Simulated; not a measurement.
Born–Oppenheimer molecular dynamics of a periodic cell of 27 atoms, Th (surface Th(111)). It goes on from the last frame of an earlier run, with new velocities.

Computed with an electronic-structure code, DFT PBEsol, scalar-relativistic, plane waves, PAW. Settings: accuracy low, cutoff 420 eV, k mesh 1x1x1, fermi-dirac smearing 0.15 eV, no spin polarisation.

* ensemble: NVE (velocity Verlet)
* time step: 3 fs
* steps asked: 260
* starting velocities drawn for: 1050 K
* atoms held: 1 to 9
* seed: 26372

Frames 60 fs apart, positions in Å, forces in eV/Å.

Velocities at 30 fs (Å/ps):

```
Th 0.00 0.00 0.00
Th 0.00 0.00 0.00
Th 0.00 0.00 0.00
Th 0.00 0.00 0.00
Th 0.00 0.00 0.00
Th 0.00 0.00 0.00
Th 0.00 0.00 0.00
Th 0.00 0.00 0.00
Th 0.00 0.00 0.00
Th -0.87 0.43 2.98
Th -0.88 2.11 -0.34
Th 3.32 1.32 -1.75
Th 0.82 3.13 -1.66
Th -0.73 -2.95 -0.34
Th -0.46 0.51 -0.20
Th 3.80 3.37 -1.50
Th 0.88 -1.36 -0.78
Th 1.47 0.91 -1.01
Th -3.72 0.11 2.11
Th -3.65 -3.04 2.76
Th -1.56 1.09 0.49
Th 1.97 -1.24 2.32
Th -1.36 2.10 0.18
Th -1.34 1.14 0.59
Th 1.23 1.67 0.91
Th -0.66 -0.09 3.15
Th 0.07 2.65 1.49
```

```xyz
27
Lattice="10.7763 0.0000 0.0000 5.3882 9.3326 0.0000 0.0000 0.0000 18.8659" Properties=species:S:1:pos:R:3:forces:R:3 time_fs=30 energy_less_start_eV=0.194 T=967
Th 1.796 1.037 1.000 -0.13 0.41 -0.21
Th 5.388 1.037 1.000 0.17 -0.04 0.41
Th 8.980 1.037 1.000 0.05 0.07 -0.07
Th 3.592 4.148 1.000 0.10 0.25 0.14
Th 7.184 4.148 1.000 0.03 -0.03 0.32
Th 10.776 4.148 1.000 -0.08 0.02 0.45
Th 5.388 7.259 1.000 -0.04 -0.20 -0.43
Th 8.980 7.259 1.000 0.12 0.02 -0.09
Th 12.572 7.259 1.000 -0.03 0.04 -0.07
Th -0.104 2.174 4.217 0.72 -0.48 -0.37
Th 3.722 1.926 4.098 -0.34 -0.29 0.34
Th 7.543 1.834 4.198 -0.71 0.31 -0.32
Th 1.920 4.950 4.145 -0.10 0.12 0.02
Th 5.490 4.901 4.176 0.01 0.58 -0.59
Th 8.897 5.183 4.254 0.16 -0.02 -0.51
Th 3.618 7.998 3.905 0.19 0.31 0.95
Th 7.299 8.332 3.837 -0.21 -0.35 1.38
Th 10.872 8.132 4.268 0.10 0.22 -0.40
Th 0.069 -0.794 6.802 0.12 0.19 -0.04
Th 3.429 -0.358 7.401 0.18 -0.25 -0.83
Th 7.565 -0.529 7.317 -0.54 -0.11 -0.33
Th 1.552 2.954 7.492 0.28 -0.38 -0.60
Th 5.164 2.684 7.040 0.17 -0.53 0.30
Th 9.236 2.419 7.199 -0.56 0.14 0.36
Th 3.712 5.571 7.502 -0.42 0.16 -0.41
Th 6.728 5.611 7.220 1.25 0.26 0.22
Th 11.042 5.919 7.096 -0.49 -0.43 0.38
27
Lattice="10.7763 0.0000 0.0000 5.3882 9.3326 0.0000 0.0000 0.0000 18.8659" Properties=species:S:1:pos:R:3:forces:R:3 time_fs=90 energy_less_start_eV=0.480 T=844
Th 1.796 1.037 1.000 -0.21 0.27 0.16
Th 5.388 1.037 1.000 0.03 -0.01 0.36
Th 8.980 1.037 1.000 0.12 0.03 -0.30
Th 3.592 4.148 1.000 0.02 0.14 -0.12
Th 7.184 4.148 1.000 0.01 0.04 0.08
Th 10.776 4.148 1.000 -0.14 -0.03 0.55
Th 5.388 7.259 1.000 0.06 -0.27 -0.38
Th 8.980 7.259 1.000 0.18 0.02 -0.18
Th 12.572 7.259 1.000 0.00 0.08 -0.17
Th -0.088 2.174 4.354 1.12 -0.02 -0.78
Th 3.647 2.025 4.104 -0.16 -0.43 0.27
Th 7.679 1.935 4.082 -0.98 0.20 0.26
Th 1.960 5.143 4.064 -0.13 -0.05 0.63
Th 5.457 4.778 4.121 0.34 0.89 -0.10
Th 8.883 5.212 4.214 0.28 -0.05 -0.06
Th 3.844 8.211 3.890 -0.42 -0.17 0.88
Th 7.340 8.233 3.902 -0.09 0.02 1.30
Th 10.963 8.203 4.187 -0.09 0.21 0.00
Th -0.133 -0.770 6.927 0.58 0.30 0.12
Th 3.231 -0.549 7.494 0.45 0.15 -1.02
Th 7.434 -0.471 7.322 -0.44 -0.10 -0.31
Th 1.683 2.855 7.581 -0.03 -0.27 -0.72
Th 5.096 2.762 7.077 0.28 -0.74 0.32
Th 9.118 2.503 7.266 -0.35 0.30 0.38
Th 3.738 5.683 7.522 -0.83 0.14 -0.56
Th 6.781 5.623 7.410 0.91 0.14 -0.41
Th 11.008 6.034 7.201 -0.54 -0.82 -0.19
27
Lattice="10.7763 0.0000 0.0000 5.3882 9.3326 0.0000 0.0000 0.0000 18.8659" Properties=species:S:1:pos:R:3:forces:R:3 time_fs=150 energy_less_start_eV=0.144 T=988
Th 1.796 1.037 1.000 -0.12 0.03 0.52
Th 5.388 1.037 1.000 -0.11 0.05 0.25
Th 8.980 1.037 1.000 0.10 -0.07 -0.27
Th 3.592 4.148 1.000 -0.11 0.04 -0.16
Th 7.184 4.148 1.000 0.07 0.10 -0.27
Th 10.776 4.148 1.000 -0.16 -0.05 0.51
Th 5.388 7.259 1.000 0.10 -0.22 -0.02
Th 8.980 7.259 1.000 0.10 0.07 0.06
Th 12.572 7.259 1.000 -0.01 0.07 -0.15
Th 0.083 2.171 4.383 0.62 0.36 -0.52
Th 3.550 2.063 4.148 0.20 -0.22 0.01
Th 7.676 2.064 4.004 -0.71 -0.06 0.74
Th 1.983 5.329 4.071 0.05 -0.19 0.74
Th 5.470 4.785 4.054 0.23 0.86 0.60
Th 8.914 5.233 4.165 0.54 -0.07 0.37
Th 4.012 8.402 3.999 -0.70 -0.45 0.25
Th 7.364 8.137 4.148 -0.14 0.40 0.12
Th 11.041 8.306 4.105 -0.24 0.20 0.29
Th -0.251 -0.701 7.069 0.66 0.42 0.34
Th 3.100 -0.720 7.445 0.66 0.38 -0.43
Th 7.236 -0.429 7.282 -0.37 -0.19 -0.16
Th 1.809 2.717 7.565 -0.32 -0.09 -0.60
Th 5.071 2.736 7.156 0.43 -0.44 -0.01
Th 8.950 2.627 7.383 0.04 0.09 -0.28
Th 3.650 5.812 7.460 -0.50 -0.20 -0.62
Th 6.965 5.657 7.541 0.14 -0.02 -0.78
Th 10.895 6.031 7.280 -0.46 -0.80 -0.53
27
Lattice="10.7763 0.0000 0.0000 5.3882 9.3326 0.0000 0.0000 0.0000 18.8659" Properties=species:S:1:pos:R:3:forces:R:3 time_fs=210 energy_less_start_eV=-0.078 T=1084
Th 1.796 1.037 1.000 -0.04 -0.11 0.63
Th 5.388 1.037 1.000 -0.14 0.14 0.15
Th 8.980 1.037 1.000 -0.01 -0.10 0.12
Th 3.592 4.148 1.000 -0.21 -0.03 0.12
Th 7.184 4.148 1.000 0.12 0.10 -0.30
Th 10.776 4.148 1.000 -0.09 0.00 0.48
Th 5.388 7.259 1.000 0.08 -0.12 0.39
Th 8.980 7.259 1.000 0.00 0.06 0.36
Th 12.572 7.259 1.000 -0.02 0.01 0.04
Th 0.342 2.216 4.335 -0.33 0.33 -0.18
Th 3.484 2.070 4.195 0.73 0.08 -0.14
Th 7.567 2.187 4.030 -0.31 -0.17 0.74
Th 2.013 5.486 4.179 0.13 -0.39 0.02
Th 5.515 4.919 4.068 0.00 0.70 0.69
Th 9.023 5.245 4.164 0.55 0.02 0.27
Th 4.080 8.529 4.146 -0.64 -0.41 -0.35
Th 7.369 8.098 4.412 -0.19 0.48 -1.04
Th 11.084 8.438 4.061 -0.36 0.09 0.28
Th -0.275 -0.570 7.257 0.41 0.46 0.20
Th 3.068 -0.834 7.333 0.82 0.63 0.28
Th 6.986 -0.415 7.217 0.02 -0.25 -0.02
Th 1.891 2.566 7.461 -0.40 0.14 -0.26
Th 5.105 2.645 7.234 0.23 -0.05 -0.33
Th 8.784 2.760 7.458 0.24 -0.40 -0.81
Th 3.487 5.912 7.311 -0.14 -0.56 -0.19
Th 7.175 5.686 7.559 -0.29 -0.23 -0.83
Th 10.715 5.912 7.286 -0.15 -0.44 -0.35
27
Lattice="10.7763 0.0000 0.0000 5.3882 9.3326 0.0000 0.0000 0.0000 18.8659" Properties=species:S:1:pos:R:3:forces:R:3 time_fs=270 energy_less_start_eV=0.170 T=977
Th 1.796 1.037 1.000 0.01 -0.15 0.59
Th 5.388 1.037 1.000 -0.07 0.20 0.12
Th 8.980 1.037 1.000 -0.10 -0.05 0.42
Th 3.592 4.148 1.000 -0.19 -0.05 0.43
Th 7.184 4.148 1.000 0.07 0.10 0.10
Th 10.776 4.148 1.000 0.01 0.02 0.44
Th 5.388 7.259 1.000 0.03 -0.03 0.59
Th 8.980 7.259 1.000 -0.04 0.02 0.49
Th 12.572 7.259 1.000 -0.04 -0.04 0.28
Th 0.554 2.308 4.256 -1.12 0.12 -0.12
Th 3.528 2.085 4.222 1.15 0.24 -0.26
Th 7.413 2.287 4.160 0.14 -0.11 0.16
Th 2.059 5.586 4.285 -0.07 -0.45 -0.99
Th 5.563 5.155 4.177 -0.05 0.26 0.08
Th 9.209 5.262 4.196 0.06 0.24 -0.41
Th 4.053 8.597 4.248 -0.42 -0.20 -0.35
Th 7.344 8.131 4.530 -0.17 0.61 -1.51
Th 11.076 8.581 4.058 -0.30 -0.18 0.11
Th -0.239 -0.377 7.470 0.08 0.05 -0.33
Th 3.156 -0.853 7.257 0.71 0.83 0.53
Th 6.742 -0.438 7.149 0.65 -0.34 0.09
Th 1.914 2.434 7.319 -0.41 0.23 0.10
Th 5.170 2.544 7.266 -0.16 0.16 -0.39
Th 8.655 2.835 7.423 0.49 -0.76 -0.64
Th 3.304 5.935 7.140 0.28 -0.40 0.68
Th 7.337 5.684 7.460 -1.04 -0.13 -0.37
Th 10.516 5.726 7.246 0.52 -0.18 0.17
27
Lattice="10.7763 0.0000 0.0000 5.3882 9.3326 0.0000 0.0000 0.0000 18.8659" Properties=species:S:1:pos:R:3:forces:R:3 time_fs=330 energy_less_start_eV=0.354 T=898
Th 1.796 1.037 1.000 0.00 -0.15 0.47
Th 5.388 1.037 1.000 0.02 0.20 0.08
Th 8.980 1.037 1.000 -0.10 -0.02 0.56
Th 3.592 4.148 1.000 -0.12 -0.04 0.51
Th 7.184 4.148 1.000 0.00 0.07 0.50
Th 10.776 4.148 1.000 0.07 -0.01 0.21
Th 5.388 7.259 1.000 -0.01 0.04 0.65
Th 8.980 7.259 1.000 -0.04 -0.03 0.47
Th 12.572 7.259 1.000 -0.05 -0.03 0.31
Th 0.610 2.417 4.159 -1.05 -0.23 -0.06
Th 3.726 2.138 4.210 0.41 0.46 -0.37
Th 7.279 2.373 4.308 0.52 0.12 -0.87
Th 2.097 5.623 4.256 -0.07 -0.19 -1.04
Th 5.605 5.427 4.294 -0.01 -0.37 -0.74
Th 9.400 5.315 4.173 -0.67 0.40 -0.61
Th 3.963 8.637 4.301 -0.23 0.14 -0.12
Th 7.298 8.258 4.434 0.11 0.84 -1.04
Th 11.025 8.695 4.069 -0.10 -0.54 -0.14
Th -0.190 -0.179 7.631 -0.14 -0.52 -0.96
Th 3.340 -0.756 7.251 -0.06 0.42 0.12
Th 6.595 -0.510 7.096 1.16 -0.33 0.33
Th 1.875 2.336 7.188 -0.43 0.25 0.17
Th 5.215 2.465 7.247 -0.29 0.21 0.06
Th 8.598 2.803 7.297 0.68 -0.61 -0.04
Th 3.161 5.898 7.065 0.54 -0.20 1.02
Th 7.346 5.667 7.307 -1.41 0.23 0.19
Th 10.398 5.511 7.226 1.24 -0.12 0.33
27
Lattice="10.7763 0.0000 0.0000 5.3882 9.3326 0.0000 0.0000 0.0000 18.8659" Properties=species:S:1:pos:R:3:forces:R:3 time_fs=390 energy_less_start_eV=-0.113 T=1099
Th 1.796 1.037 1.000 -0.04 -0.08 0.15
Th 5.388 1.037 1.000 0.10 0.14 -0.03
Th 8.980 1.037 1.000 -0.07 0.00 0.61
Th 3.592 4.148 1.000 0.00 -0.07 0.30
Th 7.184 4.148 1.000 -0.08 -0.01 0.60
Th 10.776 4.148 1.000 0.08 -0.08 -0.23
Th 5.388 7.259 1.000 -0.11 0.05 0.54
Th 8.980 7.259 1.000 -0.01 -0.06 0.18
Th 12.572 7.259 1.000 -0.08 0.00 0.08
Th 0.512 2.494 4.055 -0.68 -0.32 0.18
Th 3.983 2.258 4.144 -0.68 0.57 -0.34
Th 7.221 2.476 4.333 0.69 0.26 -1.33
Th 2.128 5.631 4.087 0.13 0.08 0.05
Th 5.643 5.650 4.309 -0.12 -0.53 -0.96
Th 9.496 5.424 4.072 -1.05 0.35 0.16
Th 3.838 8.696 4.331 -0.10 0.31 -0.21
Th 7.270 8.504 4.192 0.47 0.60 0.07
Th 10.960 8.734 4.064 0.11 -0.43 -0.12
Th -0.159 -0.055 7.654 -0.17 -0.83 -1.13
Th 3.518 -0.598 7.263 -0.64 -0.13 -0.37
Th 6.617 -0.629 7.090 1.27 -0.18 0.35
Th 1.774 2.276 7.082 -0.22 0.36 0.07
Th 5.220 2.417 7.237 -0.21 0.25 0.45
Th 8.639 2.679 7.162 0.56 -0.50 0.36
Th 3.097 5.828 7.128 0.59 -0.23 0.31
Th 7.163 5.679 7.175 -0.45 0.15 0.28
Th 10.446 5.283 7.248 0.71 0.33 -0.04
27
Lattice="10.7763 0.0000 0.0000 5.3882 9.3326 0.0000 0.0000 0.0000 18.8659" Properties=species:S:1:pos:R:3:forces:R:3 time_fs=450 energy_less_start_eV=-0.556 T=1289
Th 1.796 1.037 1.000 -0.05 0.09 -0.43
Th 5.388 1.037 1.000 0.08 0.06 -0.20
Th 8.980 1.037 1.000 -0.02 0.02 0.53
Th 3.592 4.148 1.000 0.11 -0.05 -0.10
Th 7.184 4.148 1.000 -0.15 -0.06 0.31
Th 10.776 4.148 1.000 -0.03 -0.08 -0.54
Th 5.388 7.259 1.000 -0.19 -0.01 0.30
Th 8.980 7.259 1.000 -0.02 -0.03 -0.21
Th 12.572 7.259 1.000 -0.09 0.03 -0.19
Th 0.314 2.531 3.976 -0.24 0.06 0.28
Th 4.147 2.459 4.036 -1.14 0.37 0.23
Th 7.264 2.613 4.175 0.72 0.03 -0.59
Th 2.174 5.647 3.926 -0.09 0.02 1.17
Th 5.664 5.800 4.189 -0.12 -0.18 -0.52
Th 9.442 5.585 3.993 -0.83 0.19 0.78
Th 3.700 8.800 4.326 0.11 0.27 -0.55
Th 7.305 8.833 3.960 0.41 -0.11 1.15
Th 10.911 8.718 4.043 0.30 0.25 0.19
Th -0.154 -0.056 7.516 -0.15 -1.01 -0.71
Th 3.608 -0.457 7.224 -0.69 -0.53 -0.52
Th 6.818 -0.775 7.134 0.61 -0.01 0.08
Th 1.648 2.267 6.985 0.47 0.27 -0.07
Th 5.194 2.407 7.282 -0.01 0.26 -0.04
Th 8.758 2.483 7.077 -0.07 -0.16 0.39
Th 3.123 5.724 7.236 0.73 -0.22 -0.52
Th 6.910 5.708 7.085 0.45 -0.27 0.27
Th 10.598 5.104 7.263 -0.10 0.82 -0.49
```

Of the whole run (780 fs, mean temperature of the second half 1185 K): The conserved energy stayed within 0.013 meV per atom of its start (net change 0.0031 meV per atom), so the integration is sound. A run of 0.78 ps of so small a system gives no equilibrium averages. Limits of this set-up: coarse k mesh, thin slab, slab without dipole correction, a typed lattice constant that wasn't relaxed here, low accuracy level.

Time of the run: 29 min on 4 threads of Intel(R) Xeon(R) Platinum 8488C (Sapphire Rapids), with other jobs on the host, peak memory 2.2 GiB.
